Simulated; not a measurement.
Excited configurations of the californium ion Cf3+: one electron is placed in a higher orbital outside [Rn] 5f8. The ground configuration is [Rn] 5f9. Method: non-relativistic Kohn-Sham, r2SCAN, spin-polarised, spherical densities, point nucleus; open shells are filled with parallel spins first (spin-orbit coupling, left out, can overturn this in heavy ions); meta-GGA in the generalised Kohn-Sham scheme; relativity is left out, which matters for an element this heavy; computed with a radial shooting solver on a logarithmic mesh with Libxc functionals. Excitation = E - E(ground); binding = E(ion) - E, where the ion is the core of charge +4; n* = 4/sqrt(2 binding) in atomic units, and the quantum defect is n - n*.

outer orbital	excitation (eV)	binding (eV)	n*	eigenvalue (eV)	<r> (bohr)
6d	14.826	31.458	2.631	-26.684	2.165
6f	32.400	13.884	3.960	-11.729	4.302
7s	20.506	25.778	2.906	-23.245	3.323
7p	24.949	21.335	3.194	-19.106	3.775
7d	31.218	15.066	3.801	-13.293	4.898
7f	37.258	9.026	4.911	-7.879	7.610

The Delta-SCF ionisation energy is 46.284 eV (NIST Atomic Spectra Database: 37.7 eV, semi-empirical). Self-interaction in the functional shifts the binding energies and quantum defects, so they are the method's values and not measured ones. Relativity is left out here, which matters for elements this heavy. Open shells are spherical and high-spin; term and fine-structure splittings are not resolved.

Time and hardware: 8 timed runs behind this took 0.32 to 0.42 s of wall time each (median 0.34 s), on one thread (processor not recorded).
